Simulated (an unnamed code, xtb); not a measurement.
One start, two levels: CH8OSi2 (intended: SMILES C[SiH2][SiH2]O), H11 moved onto C1.

```xyz
12

C     -0.6045    -0.6592     1.2093
Si     0.8173    -0.5907     0.0025
Si     0.3655     0.9137    -1.5837
O      0.1401     2.4527    -0.8592
H     -0.3829    -1.4061     1.9990
H     -1.5306    -0.9513     0.6728
H     -0.7443     0.3390     1.6725
H      2.0442    -0.2005     0.7125
H      1.0021    -1.9128    -0.6136
H     -0.8612     0.5189    -2.2919
H     -0.1803    -1.5600     0.6965
H     -0.0654     3.0565    -1.6166
```
Charge 0, spin multiplicity 1.

With GFN2-xTB as run in xtb 6.7.1 the first stationary point (minimum of the loosely bound pieces) lies 116.5 kcal/mol below the start; it ends as a complex of H4OSi2 + CH4 (closest contact O4···H7 2.6 Å), SMILES C.O[SiH]=[SiH2]; point group C1.

**Question.** What does B3LYP (VWN5)/def2-TZVP, restricted as run in the unnamed code give from the same start?

**Answer.** The same connectivity: the first stationary point (no bound minimum reached, the pieces drift apart; soft imaginary modes are left, the largest 21i cm⁻¹) lies 104.2 kcal/mol below the start; it ends as separated H4OSi2 + CH4 (closest contact Si2···H11 4.9 Å), SMILES C.O[SiH]=[SiH2]; point group C1.
Distances (Å): C1–H5 1.090, C1–H6 1.090, C1–H7 1.090, C1–H11 1.089, Si2–Si3 2.222, Si2–H8 1.493, Si2–H9 1.493, Si3–O4 1.646, Si3–H10 1.483, O4–H12 0.963; angles (°): H5–C1–H6 109.5, H5–C1–H7 109.5, H5–C1–H11 109.5, H6–C1–H7 109.4, H6–C1–H11 109.5, H7–C1–H11 109.5, Si3–Si2–H8 108.1, Si3–Si2–H9 103.8, H8–Si2–H9 107.8, Si2–Si3–O4 126.2, Si2–Si3–H10 122.1, O4–Si3–H10 103.7, Si3–O4–H12 117.8; closest contact between the pieces: Si2···H11 4.86. Distances between the pieces and their soft modes are only loosely converged.
B3LYP (VWN5): Another start of this set ends 40.7 kcal/mol lower at this level (the intended structure, SMILES C[SiH2][SiH2]O; C1). Bonds are judged by distance (1.2 times the sum of covalent radii, 1.32 for bridging hydrogen, 1.5 where pieces are held stiffly; atoms across a flat four-ring of two O, N, S or halogen bridges, and doubly bridged s-block atoms, are not joined).
